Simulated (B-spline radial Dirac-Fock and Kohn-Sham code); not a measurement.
# X-ray scattering factor of No⁵²⁺

System: nobelium as No⁵²⁺, configuration [Kr] 4d10 4f4.

The computed values come from a radial B-spline solver: configuration-average Dirac-Fock orbitals. f₀ is the Fourier transform of the spherical electron density, S the Waller-Hartree incoherent function, and s = sin θ/λ.

| s (Å⁻¹) | f₀ | S |
| --- | --- | --- |
| 0 | 50.000 | 0.000 |
| 0.09 | 49.868 | 0.102 |
| 0.1 | 49.837 | 0.125 |
| 0.13 | 49.724 | 0.211 |
| 0.16 | 49.584 | 0.319 |
| 0.19 | 49.414 | 0.448 |
| 0.23 | 49.145 | 0.653 |
| 0.28 | 48.741 | 0.959 |
| 0.35 | 48.054 | 1.475 |
| 0.42 | 47.233 | 2.083 |
| 0.52 | 45.853 | 3.091 |
| 0.63 | 44.093 | 4.349 |
| 0.77 | 41.571 | 6.102 |
| 0.94 | 38.241 | 8.340 |
| 1.15 | 34.013 | 11.096 |
| 1.4 | 29.236 | 14.193 |
| 1.71 | 24.205 | 17.667 |
| 2.08 | 19.792 | 21.343 |
| 2.54 | 16.338 | 25.312 |
| 3.11 | 13.761 | 29.327 |
| 3.79 | 11.415 | 32.927 |
| 4.63 | 8.848 | 36.147 |
| 5.65 | 6.611 | 39.019 |

f₀ starts at the number of electrons, 50, and has fallen to half at s ≈ 1.66 Å⁻¹. The sum of ⟨r²⟩ over the electrons is 2.221 bohr².
